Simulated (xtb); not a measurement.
Relaxation of Zn(Et)(SH) (ligands placed rigidly round Zn1: bent 90). Method: GFN2-xTB in xtb.

```bash
xtb start.xyz --gfn 2 --chrg 0 --uhf 0 --ohess vtight --cycles 600 --iterations 500
```

```xyz
10

Zn    -0.644418    -1.739893     0.109304
C     -0.272141     0.280562     0.129971
C      0.013099     0.877607    -1.242247
H      0.578835     0.457674     0.785389
H     -1.129399     0.783509     0.573273
H     -0.833125     0.757257    -1.915869
H      0.887927     0.421378    -1.704886
H      0.211211     1.946337    -1.142606
S     -0.053526    -1.871567     2.338248
H      1.241657    -1.912742     2.069399
```

Output:

```
   -------------------------------------------------
          |                Calculation Setup                |
           -------------------------------------------------

          program call               : xtb start.xyz --gfn 2 --chrg 0 --uhf 0 --ohess vtight --cycles 600 --iterations 500
          coordinate file            : start.xyz


           -------------------------------------------------
          |                 G F N 2 - x T B                 |
           -------------------------------------------------

        Reference                      10.1021/acs.jctc.8b01176
      * Hamiltonian:
        H0-scaling (s, p, d)           1.850000    2.230000    2.230000
        zeta-weighting                 0.500000
      * Dispersion:
        s8                             2.700000
        a1                             0.520000
        a2                             5.000000
        s9                             5.000000
      * Repulsion:
        kExp                           1.500000    1.000000
        rExp                           1.000000
      * Coulomb:
        alpha                          2.000000
        third order                    shell-resolved
        anisotropic                    true
        a3                             3.000000
        a5                             4.000000
        cn-shift                       1.200000
        cn-exp                         4.000000
        max-rad                        5.000000


          ...................................................
          :                      SETUP                      :
          :.................................................:
          :  # basis functions                  28          :
          :  # atomic orbitals                  27          :
          :  # shells                           15          :
          :  # electrons                        22          :
          :  max. iterations                   500          :
          :  Hamiltonian                  GFN2-xTB          :
          :  restarted?                      false          :
          :  GBSA solvation                  false          :
          :  PC potential                    false          :
          :  electronic temp.          300.0000000     K    :
          :  accuracy                    1.0000000          :
          :  -> integral cutoff          0.2500000E+02      :
          :  -> integral neglect         0.1000000E-07      :
          :  -> SCF convergence          0.1000000E-05 Eh   :
          :  -> wf. convergence          0.1000000E-03 e    :
          :  Broyden damping             0.4000000          :
          :  net charge                          0          :
          :  unpaired electrons                  0          :
          ...................................................

 iter      E             dE          RMSdq      gap      omega  full diag
   1    -11.0200361 -0.110200E+02  0.825E+00    2.18       0.0  T
   2    -10.9516621  0.683741E-01  0.520E+00    2.11       1.0  T
   3    -11.1379546 -0.186293E+00  0.400E+00    1.50       1.0  T
   4    -11.2094508 -0.714962E-01  0.982E-01    1.68       1.0  T
   5    -11.2102415 -0.790727E-03  0.512E-01    1.66       1.0  T
   6    -11.2102411  0.455355E-06  0.308E-01    1.61       1.0  T
   7    -11.2105495 -0.308459E-03  0.127E-01    1.67       1.0  T
   8    -11.2105930 -0.435181E-04  0.540E-02    1.66       1.0  T
   9    -11.2105919  0.114932E-05  0.320E-02    1.65       1.0  T
  10    -11.2105963 -0.444882E-05  0.735E-03    1.65       4.3  T
  11    -11.2105965 -0.197963E-06  0.281E-03    1.65      11.2  T
  12    -11.2105966 -0.372252E-07  0.848E-04    1.65      37.3  T
  13    -11.2105966 -0.232659E-08  0.264E-04    1.65     120.0  T

   *** convergence criteria satisfied after 13 iterations ***

         #    Occupation            Energy/Eh            Energy/eV
      -------------------------------------------------------------
         1        2.0000           -0.6859492             -18.6656
       ...           ...                  ...                  ...
         5        2.0000           -0.5063244             -13.7778
         6        2.0000           -0.4796650             -13.0523
         7        2.0000           -0.4723655             -12.8537
         8        2.0000           -0.4573236             -12.4444
         9        2.0000           -0.4504497             -12.2574
        10        2.0000           -0.3710572             -10.0970
        11        2.0000           -0.3561090              -9.6902 (HOMO)
        12                         -0.2954489              -8.0396 (LUMO)
        13                         -0.1384466              -3.7673
        14                         -0.0935377              -2.5453
        15                          0.0025990               0.0707
        16                          0.0064436               0.1753
       ...                                ...                  ...
[...]

Topologies differ in total number of bonds
Writing topology from bond orders to xtbtopo.mol

molecular dipole:
                 x           y           z       tot (Debye)
 q only:        0.499       1.145      -0.478
   full:        0.619       1.289      -0.501       3.852
molecular quadrupole (traceless):
                xx          xy          yy          xz          yz          zz
 q only:        5.347      -4.140      -6.941       3.246       6.160       1.593
  q+dip:        7.145      -5.358      -8.547       4.191       7.495       1.401
   full:        8.183      -5.373      -9.687       4.425       8.029       1.504

           -------------------------------------------------
          |                Geometry Summary                 |
           -------------------------------------------------

      molecular mass/u    :      127.5116862
   center of mass at/Å    :        0.0285337      -1.0001763       0.9711447
  moments of inertia/u·Å² :        0.3030365E+02   0.3549869E+03   0.3732042E+03
Molecule has no symmetry elements
It seems to be the C1 point group
rotational constants/cm⁻¹ :        0.5562904E+00   0.4748804E-01   0.4517000E-01

 * 9 selected distances

     #   Z          #   Z                                           value/Å
     1  30 Zn       2   6 C                                       2.0530129
     2   6 C        3   6 C                                       1.5237717
     2   6 C        4   1 H                                       1.0873378 (min)
     2   6 C        5   1 H                                       1.0899563
     3   6 C        6   1 H                                       1.0884722
     3   6 C        7   1 H                                       1.0879053
     3   6 C        8   1 H                                       1.0916309
     1  30 Zn       9  16 S                                       2.3076343 (max)
     9  16 S       10   1 H                                       1.3218986

 * 5 distinct bonds (by element types)

   Z      Z             #   av. dist./Å        max./Å        min./Å
   1 H    6 C           5     1.0890605     1.0916309     1.0873378
   6 C    6 C           1     1.5237717     1.5237717     1.5237717
   1 H   16 S           1     1.3218986     1.3218986     1.3218986
   6 C   30 Zn          1     2.0530129     2.0530129     2.0530129
  16 S   30 Zn          1     2.3076343     2.3076343     2.3076343

           -------------------------------------------------
          |               Frequency Printout                |
           -------------------------------------------------
 projected vibrational frequencies (cm⁻¹)
eigval :       -0.00    -0.00    -0.00     0.00     0.00     0.00
eigval :      -20.10    31.43    56.01   186.40   220.23   250.73
eigval :      409.05   510.46   612.21   938.84   993.21  1060.41
eigval :     1201.94  1231.14  1414.79  1467.90  1496.62  1501.75
eigval :     2476.26  2971.95  2980.15  3004.31  3020.75  3027.64
 reduced masses (amu)
   1: 25.16   2: 26.55   3: 42.06   4: 28.98   5: 38.39   6: 27.36   7: 28.11   8: 29.52
   9:  8.62  10: 19.72  11:  3.49  12: 35.72  13: 21.71  14:  2.99  15:  3.50  16:  1.60
  17:  2.45  18: 10.09  19:  4.25  20:  3.73  21:  2.86  22:  1.99  23:  1.57  24:  1.52
  25:  1.94  26:  1.82  27:  1.81  28:  1.65  29:  1.79  30:  1.59
 IR intensities (km·mol⁻¹)
   1:  2.90   2:  0.79   3:  1.51   4:  0.47   5:  0.21   6:  2.21   7: 19.19   8:  2.78
   9: 25.24  10:  6.60  11:  3.32  12: 34.41  13: 52.44  14: 35.42  15: 54.74  16:  1.15
  17:  9.47  18:  0.58  19: 50.02  20:  2.19  21:  1.68  22:  2.31  23:  1.85  24:  5.82
  25:107.60  26: 19.91  27: 52.92  28: 29.97  29: 45.17  30: 26.43
 Raman intensities (Ä⁴*amu⁻¹)
   1:  0.00   2:  0.00   3:  0.00   4:  0.00   5:  0.00   6:  0.00   7:  0.00   8:  0.00
   9:  0.00  10:  0.00  11:  0.00  12:  0.00  13:  0.00  14:  0.00  15:  0.00  16:  0.00
  17:  0.00  18:  0.00  19:  0.00  20:  0.00  21:  0.00  22:  0.00  23:  0.00  24:  0.00
  25:  0.00  26:  0.00  27:  0.00  28:  0.00  29:  0.00  30:  0.00
 output can be read by thermo (or use thermo option).
 writing <g98.out> molden fake output.
 recommended (thermochemical) frequency scaling factor: 1.0
           -------------------------------------------------
          |             Thermodynamic Functions             |
           -------------------------------------------------

c1  symmetry found (for desy threshold:  0.10E+00) used in thermo

          ...................................................
          :                      SETUP                      :
          :.................................................:
          :  # frequencies                          23      :
          :  # imaginary freq.                       1      :
          :  linear?                             false      :
          :  only rotor calc.                    false      :
          :  symmetry                               c1      :
          :  rotational number                       1      :
          :  scaling factor                  1.0000000      :
          :  rotor cutoff                   50.0000000 cm⁻¹ :
          :  imag. cutoff                  -20.0000000 cm⁻¹ :
          :.................................................:

    mode    ω/cm⁻¹     T·S(HO)/kcal·mol⁻¹    T·S(FR)/kcal·mol⁻¹   T·S(vib)
   ------------------------------------------------------------------------
       1     31.43    -1.71045 ( 13.51%)    -1.19343 ( 86.49%)    -1.26327
       2     56.01    -1.36940 ( 61.16%)    -1.02256 ( 38.84%)    -1.23470
       3    186.40    -0.67481 ( 99.48%)    -0.66662 (  0.52%)    -0.67476
       4    220.23    -0.58354 ( 99.74%)    -0.61724 (  0.26%)    -0.58363
       5    250.73    -0.51444 ( 99.84%)    -0.57882 (  0.16%)    -0.51454
   ------------------------------------------------------------------------

   temp. (K)  partition function   enthalpy   heat capacity  entropy
                                   cal/mol     cal/K/mol   cal/K/mol   J/K/mol
 298.15  VIB   153.                 2593.094     13.703     16.738
         ROT  0.153E+06              888.752      2.981     26.706
         INT  0.234E+08             3481.846     16.684     43.444
         TR   0.139E+28             1481.254      4.968     40.424
         TOT                        4963.1004    21.6523    83.8676   350.9022

       T/K    H(0)-H(T)+PV         H(T)/Eh          T*S/Eh         G(T)/Eh
   ------------------------------------------------------------------------
    298.15    0.790920E-02    0.786786E-01    0.398482E-01    0.388304E-01
   ------------------------------------------------------------------------

         :::::::::::::::::::::::::::::::::::::::::::::::::::::
         ::                  THERMODYNAMIC                  ::
         :::::::::::::::::::::::::::::::::::::::::::::::::::::
         :: total free energy         -11.080653442335 Eh   ::
         ::.................................................::
         :: total energy              -11.119483874145 Eh   ::
         :: zero point energy           0.070769443886 Eh   ::
         :: G(RRHO) w/o ZPVE           -0.031939012076 Eh   ::
         :: G(RRHO) contrib.            0.038830431810 Eh   ::
         :::::::::::::::::::::::::::::::::::::::::::::::::::::
imag cut-off (cm-1) :    5.00
 found            1  significant imaginary frequency
 writing imag mode distorted coords to xtbhess.xyz
 for further optimization.

optimized geometry written to: xtbopt.xyz


           -------------------------------------------------
          | TOTAL ENERGY              -11.119483874145 Eh   |
          | TOTAL ENTHALPY            -11.040805226316 Eh   |
          | TOTAL FREE ENERGY         -11.080653442335 Eh   |
          | GRADIENT NORM               0.000368661607 Eh/α |
          | HOMO-LUMO GAP               3.423721819911 eV   |
           -------------------------------------------------
```

xtb reports convergence, with a final gradient norm of 0.00037 Eh/bohr. One small imaginary frequency remains (20i cm⁻¹), so the end structure is not a confirmed minimum.
